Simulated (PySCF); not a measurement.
Isomers of C5H13OPSi, mass 148.047 u with the commonest isotopes. Level of theory: PBE0/pcSseg-1 in PySCF (dipole) on a GFN2-xTB geometry, gas phase. One conformer each, none proved a minimum here; rigid rotors.

Question: Order these by rotational constant C, largest first.
A. `[SiH3:1][CH2:2][P:3]1[CH2:4][CH2:5][O:6][CH2:7][CH2:8]1` with Si1–C2–P3–C4 -170°, C2–P3–C4–C5 156°, P3–C4–C5–O6 -65°, C4–C5–O6–C7 66°, C5–O6–C7–C8 -66°
B. `[CH3:1][O:2][CH2:3][P:4]([SiH3:5])[CH:6]1[CH2:7][CH2:8]1` with C1–O2–C3–P4 176°, O2–C3–P4–Si5 -34°, C3–P4–C6–C7 106°
C. `[O:1]=[P@@H:2]1[CH2:3][CH2:4][CH2:5][CH2:6][C@@H:7]1[SiH3:8]` with O1–P2–C3–C4 -176°, P2–C3–C4–C5 56°, C3–C4–C5–C6 -65°, C4–C5–C6–C7 67°
D. `[CH3:1][CH2:2]/[CH:3]=[CH:4]/[CH2:5][O:6][SiH2:7][PH2:8]` with C1–C2–C3–C4 0°, C3–C4–C5–O6 120°, C4–C5–O6–Si7 166°, C5–O6–Si7–P8 177°, O6–Si7–P8–H 176° and 83°
E. `[CH3:1][O:2][SiH:3]1[CH2:4][CH2:5][PH:6][CH2:7][CH2:8]1` with C1–O2–Si3–C4 -178°, O2–Si3–C4–C5 75°, Si3–C4–C5–P6 59°, C4–C5–P6–C7 -62°, C5–P6–C7–C8 63°

Answer: C (986.5 MHz), E (846.2 MHz), B (784.4 MHz), A (673.3 MHz), D (406.7 MHz).

Question: Order these by dipole moment, largest first.
A. `[CH3:1][O:2][SiH:3]1[CH2:4][CH2:5][PH:6][CH2:7][CH2:8]1` with C1–O2–Si3–C4 -178°, O2–Si3–C4–C5 75°, Si3–C4–C5–P6 59°, C4–C5–P6–C7 -62°, C5–P6–C7–C8 63°
B. `[CH3:1][CH2:2]/[CH:3]=[CH:4]/[CH2:5][O:6][SiH2:7][PH2:8]` with C1–C2–C3–C4 0°, C3–C4–C5–O6 120°, C4–C5–O6–Si7 166°, C5–O6–Si7–P8 177°, O6–Si7–P8–H 176° and 83°
C. `[SiH3:1][CH2:2][P:3]1[CH2:4][CH2:5][O:6][CH2:7][CH2:8]1` with Si1–C2–P3–C4 -170°, C2–P3–C4–C5 156°, P3–C4–C5–O6 -65°, C4–C5–O6–C7 66°, C5–O6–C7–C8 -66°
D. `[CH3:1][O:2][CH2:3][P:4]([SiH3:5])[CH:6]1[CH2:7][CH2:8]1` with C1–O2–C3–P4 176°, O2–C3–P4–Si5 -34°, C3–P4–C6–C7 106°
E. `[O:1]=[P@@H:2]1[CH2:3][CH2:4][CH2:5][CH2:6][C@@H:7]1[SiH3:8]` with O1–P2–C3–C4 -176°, P2–C3–C4–C5 56°, C3–C4–C5–C6 -65°, C4–C5–C6–C7 67°
F. `[CH2:1]=[CH:2][CH2:3][P@@:4]([CH3:5])(=[O:6])[CH2:7][SiH3:8]` with C1–C2–C3–P4 98°, C2–C3–P4–C5 52°, C3–P4–C7–Si8 174°

Answer: E (4.40 D), F (3.80 D), D (2.39 D), A (2.06 D), B (1.83 D), C (0.84 D).

Question: Order these by rotational constant A, smallest first.
A. `[CH3:1][CH2:2]/[CH:3]=[CH:4]/[CH2:5][O:6][SiH2:7][PH2:8]` with C1–C2–C3–C4 0°, C3–C4–C5–O6 120°, C4–C5–O6–Si7 166°, C5–O6–Si7–P8 177°, O6–Si7–P8–H 176° and 83°
B. `[O:1]=[P@@H:2]1[CH2:3][CH2:4][CH2:5][CH2:6][C@@H:7]1[SiH3:8]` with O1–P2–C3–C4 -176°, P2–C3–C4–C5 56°, C3–C4–C5–C6 -65°, C4–C5–C6–C7 67°
C. `[CH2:1]=[CH:2][CH2:3][P@@:4]([CH3:5])(=[O:6])[CH2:7][SiH3:8]` with C1–C2–C3–P4 98°, C2–C3–P4–C5 52°, C3–P4–C7–Si8 174°
D. `[SiH3:1][CH2:2][P:3]1[CH2:4][CH2:5][O:6][CH2:7][CH2:8]1` with Si1–C2–P3–C4 -170°, C2–P3–C4–C5 156°, P3–C4–C5–O6 -65°, C4–C5–O6–C7 66°, C5–O6–C7–C8 -66°
E. `[CH3:1][O:2][CH2:3][P:4]([SiH3:5])[CH:6]1[CH2:7][CH2:8]1` with C1–O2–C3–P4 176°, O2–C3–P4–Si5 -34°, C3–P4–C6–C7 106°
F. `[CH3:1][O:2][SiH:3]1[CH2:4][CH2:5][PH:6][CH2:7][CH2:8]1` with C1–O2–Si3–C4 -178°, O2–Si3–C4–C5 75°, Si3–C4–C5–P6 59°, C4–C5–P6–C7 -62°, C5–P6–C7–C8 63°

Answer: B (1643 MHz), E (1874 MHz), C (1926 MHz), F (2346 MHz), A (3042 MHz), D (3271 MHz).

```csv
SMILES,point group,Ia (u·Å²),Ib (u·Å²),Ic (u·Å²),κ,μa (D),μb (D),μc (D)
CO[SiH]1CCPCC1,C1,215.42,521.36,597.23,-0.84,1.88,0.76,0.39
CC/C=C/CO[SiH2]P,C1,166.15,1139.75,1242.78,-0.97,1.08,1.24,0.80
[SiH3]CP1CCOCC1,C1,154.50,658.25,750.56,-0.93,0.50,0.50,0.45
COCP([SiH3])C1CC1,C1,269.73,509.49,644.27,-0.62,1.23,1.99,0.51
O=[P@@H]1CCCC[C@@H]1[SiH3],C1,307.58,340.53,512.28,0.52,3.52,2.53,0.71
C=CC[P@@](C)(=O)C[SiH3],C1,262.36,539.84,646.22,-0.73,1.77,2.79,1.86
```

Time and hardware: 6 timed runs behind this (PBE0/pcSseg-1 NMR shielding; inputs of 21 atoms) needed 40 s to 1.9 min of wall time each (median 47 s), on one thread of various Arm Neoverse and Intel Xeon processors. The hosts were shared with other jobs.
